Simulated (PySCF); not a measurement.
Cl2GaHS. Atoms are numbered in the order given.

```xyz
5

Ga    -0.0150     0.0060     0.0000
Cl    -1.3182     1.6897     0.0000
Cl     2.0919     0.3509     0.0000
S     -0.8191    -2.0191     0.0000
H      0.4164    -2.5696     0.0000
```
Charge 0, spin multiplicity 1.

The structure is a stationary point at PBE0-D3(BJ)/def2-SVP. The values are those of a single conformer.

All values below come from M06-2X/def2-TZVP (PySCF).

ESP charges are fitted to the potential on shells at 1.4 to 2.0 van der Waals radii. Atomic charges (e):

```json
[
 {"atom": "Ga1", "IAO": "0.79", "Mulliken": "0.63", "meta-Löwdin": "0.71", "Löwdin": "[?]", "ESP fit": "0.51"},
 {"atom": "Cl2", "IAO": "-0.31", "Mulliken": "-0.26", "meta-Löwdin": "-0.29", "Löwdin": "[?]", "ESP fit": "-0.19"},
 {"atom": "Cl3", "IAO": "-0.32", "Mulliken": "-0.26", "meta-Löwdin": "-0.29", "Löwdin": "[?]", "ESP fit": "-0.23"},
 {"atom": "S4", "IAO": "-0.28", "Mulliken": "-0.29", "meta-Löwdin": "-0.25", "Löwdin": "[?]", "ESP fit": "-0.25"},
 {"atom": "H5", "IAO": "0.11", "Mulliken": "0.18", "meta-Löwdin": "0.12", "Löwdin": "[?]", "ESP fit": "0.16"}
]
```

Question: Fill in the missing entries. (An estimate is asked for; the answer gives what the named calculation found.)

Answer: 
- Ga1, Löwdin: -0.61
- Cl2, Löwdin: 0.19
- Cl3, Löwdin: 0.19
- S4, Löwdin: 0.16
- H5, Löwdin: 0.08
